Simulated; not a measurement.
`CCO[SiH2]N` + `BN` → `NB[SiH2]N` + `CCO`  (formal exchange of groups at the Si–O bond)

Program: an electronic-structure code. Geometries: PBE0-D4/def2-TZVP. ΔE: electronic, gas phase. CCSD(T)/CBS adds triple-zeta CCSD(T) − MP2 to the extrapolated MP2 energy (def2 sets, frozen cores). This one scheme is used for every species. DFT in def2-TZVPP. B3LYP here is the variant with VWN-RPA as its local correlation; programs differ in this. One conformer a species, not always the lowest.

| level | ΔE (kJ/mol) | difference from CCSD(T)/CBS |
| --- | --- | --- |
| PBE-D4 | 120.7 | -20.3 |
| r2SCAN-D4 | 137.9 | -3.1 |
| B3LYP-D4 | 142.6 | 1.6 |
| ωB97X-V | 139.5 | -1.5 |
| PBE | 119.1 | -21.9 |
| r2SCAN | 137.2 | -3.8 |
| HF/def2-TZVPP | 159.6 | 18.6 |
| MP2/def2-TZVPP | 148.9 | 7.9 |
| SCS-MP2/def2-TZVPP | 149.6 | 8.6 |
| CCSD/def2-TZVPP | 142.5 | 1.5 |
| CCSD(T)/def2-TZVPP | 140.5 | -0.5 |
| MP2/def2-QZVPP | 149.7 | 8.7 |
| SCS-MP2/def2-QZVPP | 150.3 | 9.3 |
| HF/CBS(def2) | 161.4 | 20.4 |
| MP2/CBS(def2) | 149.4 | 8.4 |
| CCSD/CBS(def2) | 143.0 | 2.0 |
| CCSD(T)/CBS | 141.0 | 0 |

Largest T1 diagnostic among the species: 0.013.

From PBE to PBE0 (25 % exact exchange), in def2-TZVPP and without D4, ΔE moves by +7.0 kJ/mol. In def2-TZVPP, CCSD(T) changes the Hartree–Fock value by −19.1 kJ/mol (the triples alone add −2.1 kJ/mol) and MP2 changes it by −10.8 kJ/mol.

CCSD(T)/CBS has its own doubt, a few kJ/mol and more with outer-core shells, so smaller differences from it don't rank the levels.

Wall times of runs on species here (6 to 14 atoms): PBE-D4/def2-TZVPP single point (4 runs), 0.7 to 3.5 s each; r2SCAN-D4/def2-TZVPP single point (4 runs), 1.1 to 7 s each; MP2/def2-QZVPP single point (3 runs), 15 to 46 s each; CCSD(T)/def2-TZVPP single point (4 runs), 2.1 s to 6.5 min each. They ran on 2 to 4 threads of Arm Neoverse V1 or Arm Neoverse V2 (where recorded). Some hosts were shared, so the times are rough. The program was a development build.
